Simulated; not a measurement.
Basis-set series for CH5AlBN (`[NH2][Al]1[BH][CH2]1`). Charge 0, multiplicity 1. The geometry is a stationary point of PBE0-D4/def2-TZVP. It is one conformer, not always the lowest.

```xyz
9

N     0.6019   -0.9124   -1.7559
Al    0.7577   -0.3801   -0.0800
B     0.3800    0.4187    1.6706
C    -0.8391    0.6668    0.9002
H     1.1884   -1.6153   -2.1758
H    -0.0473   -0.5515   -2.4362
H     0.7841    0.8709    2.6887
H    -1.1931    0.1513   -0.0159
H    -1.6327    1.3515    1.2042
```

```csv
functional,basis,functions,energy (Eh),HOMO (eV),LUMO (eV)
PBE0-D4,def2-TZVPP,205,-362.91197,-6.51,-1.01
PBE0-D4,def2-QZVPP,391,-362.92691,-6.54,-1.12
ωB97M-V,def2-TZVPP,205,-363.09912,-8.57,0.62
ωB97M-V,def2-QZVPP,391,-363.11349,-8.60,0.34
```

Q: Give the rows for def2-SVP. (An estimate is asked.)

A: The calculation gave: 
```
functional     basis  functions  energy (Eh)  HOMO (eV)  LUMO (eV)
   PBE0-D4  def2-SVP         85   -362.68690      -6.43      -0.85
   ωB97M-V  def2-SVP         85   -362.86768      -8.46       0.88
```

Positive LUMOs are unbound and depend on the basis.

Computed with an electronic-structure code.

Wall-clock times of runs on this molecule (9 atoms): PBE0-D4/def2-SVP single point, 1 s; PBE0-D4/def2-QZVPP single point, 6.5 s; wB97M-V/def2-TZVPP single point, 11 s; PBE0-D4/def2-TZVP vibrational analysis, 98 s. They ran on 2 threads of Arm Neoverse V2. The hosts were shared, so the times are rough. The program was a development build.
